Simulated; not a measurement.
All-electron atom: neutral hydrogen in 1s0.75 2p0.25 (fractional occupations, a model configuration).

Method: scalar-relativistic Kohn-Sham, LDA (Slater exchange, Perdew-Wang correlation), spin-polarised, spherical densities, point nucleus; open shells are filled with parallel spins first; computed with a radial shooting solver on a logarithmic mesh with Libxc functionals.

Energy parts (eV):
part                   energy
total                 -11.001
kinetic                10.745
electron-nucleus      -21.617
Hartree                 5.602
exchange-correlation   -5.732

Orbitals (lengths in bohr, moments of r in powers of bohr; <r^-3> diverges for s and p1/2; r(max) is where P^2 peaks):
\begin{tabular}{lrrrrr}
orbital & occ. & eigenvalue (eV) & r(max) & <r^-3> & <r> \\ \hline
1s up & 0.75 & -9.4341 & 0.9776 & - & 1.491 \\
2s up & 0 & -0.8912 & 7.426 & - & 8.833 \\
2p up & 0.25 & -0.5963 & 7.935 & 0.008901 & 9.383 \\
\end{tabular}

The highest occupied level is 2p up at -0.596 eV. The configuration is held as typed, so some empty levels lie below it. The density falls to 0.001 e/bohr^3 at r = 2.77 bohr. Summed over all electrons, <r^2> = 28.73 bohr^2, which gives a Langevin (diamagnetic) susceptibility term of -22.8 x 10^-6 cm^3/mol. Spin moment in Bohr magnetons: 1.

The calculation behind this took 0.08 s (wall time) on one thread (processor not recorded).
